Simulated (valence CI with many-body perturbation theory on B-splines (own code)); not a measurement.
**E1 line list for Fl82+**

Level of theory: relativistic CI+MBPT: four valence electrons over a frozen Dirac-Fock core [Ar] 3d10, radial functions for each j: 11 s, 11 p, 9 d, 7 f, 5 g, 2 h, 1 i, with the one-electron correlation potential Σ1, the two-electron term Σ2, the three-electron term Σ3, Breit, model QED; selected CI, second order for the rest (own B-spline code, finite nucleus).

The last digits are not significant, and no measured levels were compared; by estimate large intervals hold to a few tenths of a per cent, small ones and those within an open d or f shell to about a per cent. The start configuration was taken from a lighter ion of the sequence.

Lines 201 to 250 of 257 in falling wavelength, among levels below 216.91 Ry, chosen from the strongest by gf and those to the six lowest levels. Wavelengths and rates use the calculated energies. Electric multipoles are in the length gauge, E1 and E2 with the static RPA response of the core. Weak lines are less certain than strong ones. Lines between different terms over intervals too small for the method are left out, as are lines whose strength nearly cancels. The highest levels of a list are the least certain.

Levels are named by their leading jj configuration (3d3/2^4 stands for four electrons in 3d with j = 3/2), which in mixed levels can hold well under half, so a name can repeat and another be missing. Letters in brackets count levels of one name in rising energy.

| λ vac (Å) | Upper | Lower | A (s⁻¹) | S (a.u.) |
| --- | --- | --- | --- | --- |
| 8.902 | (4s^2 4p3/2 4d3/2) J=0 | (4s^2 4p1/2 4p3/2) J=1 | 5.12e+13 | 1.78e-02 |
| 8.901 | (4s^2 4p3/2 4d3/2) J=1 | (4s^2 4p1/2 4p3/2) J=1 | 4.72e+13 | 4.92e-02 |
| 8.897 | (4s 4p1/2 4p3/2 4d3/2) J=0 [b] | (4s 4p1/2^2 4p3/2) J=1 | 5.39e+13 | 1.87e-02 |
| 8.890 | (4s^2 4p1/2 4d3/2) J=1 | (4s^2 4p1/2^2) J=0 | 7.19e+13 | 7.48e-02 |
| 8.814 | (4s^2 4d3/2^2) J=2 | (4s^2 4p1/2 4d3/2) J=2 | 4.82e+13 | 8.15e-02 |
| 8.772 | (4s 4p1/2 4p3/2 4d3/2) J=1 [d] | (4s 4p1/2^2 4p3/2) J=2 | 4.60e+11 | 4.59e-04 |
| 8.760 | (4s 4p1/2 4p3/2 4d3/2) J=2 [d] | (4s 4p1/2^2 4p3/2) J=2 | 2.90e+12 | 4.81e-03 |
| 8.497 | (4s 4p1/2 4p3/2 4d5/2) J=2 [a] | (4s^2 4p1/2 4d3/2) J=2 | 3.54e+10 | 5.35e-05 |
| 8.438 | (4s^2 4d3/2^2) J=2 | (4s 4p1/2^2 4p3/2) J=1 | 2.58e+10 | 3.82e-05 |
| 8.396 | (4s 4p1/2 4p3/2 4d5/2) J=3 [b] | (4s^2 4p1/2 4d3/2) J=2 | 1.53e+09 | 3.13e-06 |
| 8.382 | (4s 4p1/2 4p3/2 4d5/2) J=1 [a] | (4s^2 4p1/2 4d3/2) J=2 | 9.55e+10 | 8.33e-05 |
| 8.357 | (4s 4p1/2 4p3/2 4d5/2) J=2 [b] | (4s^2 4p1/2 4d3/2) J=2 | 4.03e+11 | 5.81e-04 |
| 8.329 | (4s 4p1/2 4p3/2 4d5/2) J=3 [c] | (4s^2 4p1/2 4d3/2) J=2 | 3.03e+09 | 6.06e-06 |
| 8.299 | (4s^2 4d3/2^2) J=2 | (4s 4p1/2^2 4p3/2) J=2 | 3.04e+09 | 4.29e-06 |
| 8.297 | (4s 4p1/2 4p3/2 4d5/2) J=1 [b] | (4s^2 4p1/2 4d3/2) J=2 | 5.08e+09 | 4.29e-06 |
| 8.234 | (4s 4p1/2 4p3/2 4d5/2) J=1 [c] | (4s^2 4p1/2 4d3/2) J=2 | 2.46e+10 | 2.04e-05 |
| 8.221 | (4s 4p1/2 4p3/2 4d5/2) J=2 [c] | (4s^2 4p1/2 4d3/2) J=2 | 5.95e+09 | 8.16e-06 |
| 8.212 | (4s 4p1/2 4p3/2 4d5/2) J=3 [d] | (4s^2 4p1/2 4d3/2) J=2 | 7.28e+09 | 1.39e-05 |
| 8.196 | (4s 4p1/2 4p3/2 4d5/2) J=2 [d] | (4s^2 4p1/2 4d3/2) J=2 | 1.43e+09 | 1.94e-06 |
| 8.147 | (4s 4p1/2 4p3/2 4d5/2) J=2 [a] | (4s 4p1/2^2 4p3/2) J=1 | 2.46e+10 | 3.28e-05 |
| 8.041 | (4s 4p1/2 4p3/2 4d5/2) J=1 [a] | (4s 4p1/2^2 4p3/2) J=1 | 4.34e+11 | 3.34e-04 |
| 8.019 | (4s 4p1/2 4p3/2 4d5/2) J=2 [b] | (4s 4p1/2^2 4p3/2) J=1 | 3.25e+11 | 4.14e-04 |
| 8.017 | (4s 4p1/2 4p3/2 4d5/2) J=2 [a] | (4s 4p1/2^2 4p3/2) J=2 | 1.85e+11 | 2.35e-04 |
| 7.966 | (4s 4p1/2 4p3/2 4d5/2) J=3 [a] | (4s 4p1/2^2 4p3/2) J=2 | 2.98e+11 | 5.20e-04 |
| 7.963 | (4s 4p1/2 4p3/2 4d5/2) J=1 [b] | (4s 4p1/2^2 4p3/2) J=1 | 1.01e+11 | 7.58e-05 |
| 7.946 | (4s^2 4p3/2 4d5/2) J=2 | (4s^2 4p1/2 4p3/2) J=2 | 6.68e+10 | 8.28e-05 |
| 7.927 | (4s 4p1/2 4p3/2 4d5/2) J=3 [b] | (4s 4p1/2^2 4p3/2) J=2 | 9.77e+10 | 1.68e-04 |
| 7.915 | (4s 4p1/2 4p3/2 4d5/2) J=1 [a] | (4s 4p1/2^2 4p3/2) J=2 | 9.63e+09 | 7.07e-06 |
| 7.911 | (4s^2 4p3/2 4d5/2) J=2 | (4s^2 4p1/2 4p3/2) J=1 | 1.44e+10 | 1.76e-05 |
| 7.905 | (4s 4p1/2 4p3/2 4d5/2) J=1 [c] | (4s 4p1/2^2 4p3/2) J=1 | 1.11e+10 | 8.14e-06 |
| 7.904 | (4s 4p1/2 4p3/2 4d5/2) J=0 | (4s 4p1/2^2 4p3/2) J=1 | 1.80e+12 | 4.38e-04 |
| 7.893 | (4s 4p1/2 4p3/2 4d5/2) J=2 [c] | (4s 4p1/2^2 4p3/2) J=1 | 6.15e+09 | 7.46e-06 |
| 7.893 | (4s 4p1/2 4p3/2 4d5/2) J=2 [b] | (4s 4p1/2^2 4p3/2) J=2 | 2.70e+11 | 3.28e-04 |
| 7.870 | (4s 4p1/2 4p3/2 4d5/2) J=2 [d] | (4s 4p1/2^2 4p3/2) J=1 | 2.24e+11 | 2.70e-04 |
| 7.868 | (4s 4p1/2 4p3/2 4d5/2) J=3 [c] | (4s 4p1/2^2 4p3/2) J=2 | 3.98e+11 | 6.70e-04 |
| 7.860 | (4s^2 4p3/2 4f5/2) J=3 | (4s^2 4p1/2 4d3/2) J=2 | 3.77e+09 | 6.32e-06 |
| 7.849 | (4s^2 4p3/2 4d5/2) J=3 | (4s^2 4p1/2 4p3/2) J=2 | 8.02e+09 | 1.34e-05 |
| 7.839 | (4s 4p1/2 4p3/2 4d5/2) J=1 [b] | (4s 4p1/2^2 4p3/2) J=2 | 2.14e+11 | 1.52e-04 |
| 7.815 | (4s^2 4p3/2 4d5/2) J=1 | (4s^2 4p1/2 4p3/2) J=2 | 1.66e+11 | 1.18e-04 |
| 7.810 | (4s^2 4p3/2 4f5/2) J=2 | (4s^2 4p1/2 4d3/2) J=2 | 9.54e+09 | 1.12e-05 |
| 7.783 | (4s 4p1/2 4p3/2 4d5/2) J=1 [c] | (4s 4p1/2^2 4p3/2) J=2 | 2.70e+10 | 1.89e-05 |
| 7.782 | (4s^2 4p3/2 4d5/2) J=1 | (4s^2 4p1/2 4p3/2) J=1 | 2.47e+10 | 1.73e-05 |
| 7.771 | (4s 4p1/2 4p3/2 4d5/2) J=2 [c] | (4s 4p1/2^2 4p3/2) J=2 | 1.70e+10 | 1.97e-05 |
| 7.763 | (4s 4p1/2 4p3/2 4d5/2) J=3 [d] | (4s 4p1/2^2 4p3/2) J=2 | 7.79e+10 | 1.26e-04 |
| 7.749 | (4s 4p1/2 4p3/2 4d5/2) J=2 [d] | (4s 4p1/2^2 4p3/2) J=2 | 3.22e+11 | 3.69e-04 |
| 7.513 | (4s^2 4p3/2 4f5/2) J=2 | (4s 4p1/2^2 4p3/2) J=1 | 1.54e+09 | 1.61e-06 |
| 7.448 | (4s^2 4p3/2 4f5/2) J=3 | (4s 4p1/2^2 4p3/2) J=2 | 3.77e+09 | 5.38e-06 |
| 6.871 | (4p1/2^2 4p3/2 4d3/2) J=2 | (4s^2 4p1/2 4p3/2) J=2 | 8.72e+09 | 6.98e-06 |
| 6.844 | (4p1/2^2 4p3/2 4d3/2) J=2 | (4s^2 4p1/2 4p3/2) J=1 | 1.67e+10 | 1.33e-05 |
| 6.827 | (4p1/2^2 4p3/2 4d3/2) J=1 | (4s^2 4p1/2 4p3/2) J=2 | 3.29e+09 | 1.55e-06 |

Time and hardware: the run behind this took 3.8 min (wall time) on one thread of Arm Neoverse V1. The host was shared, so the time is rough.
